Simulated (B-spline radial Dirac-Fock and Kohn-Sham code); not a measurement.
# 3d5/2 emission of Rn⁺

System: radon as Rn⁺ in the configuration [Xe] 4f14 5d10 6s2 6p5.

The computed values come from a B-spline atomic structure program: independent-particle radiative and Coulomb Auger rates from relativistic LDA hole-state orbitals, with Dirac-Fock energies.

```
       line  multipole  energy (eV)  rate (s⁻¹)  share (%)
Mζ1 (M5-N3)         E1       2089.1    4.71e+12       2.92
Mα2 (M5-N6)         E1       2656.7    7.55e+12       4.68
Mα1 (M5-N7)         E1       2663.5    1.48e+14       91.7
      M5-O3         E1            –    9.78e+11      0.607
      M5-P3         E1       2885.0    1.13e+11     0.0700
```

The listed lines hold 100.0 % of the radiative rate. A dash stands for an energy that rests on an unreliable hole state. The radiative width is 0.106 eV in the length form and 0.106 eV in the velocity form; the two differ because the transition energies are not eigenvalue differences of the potential that gave the orbitals.
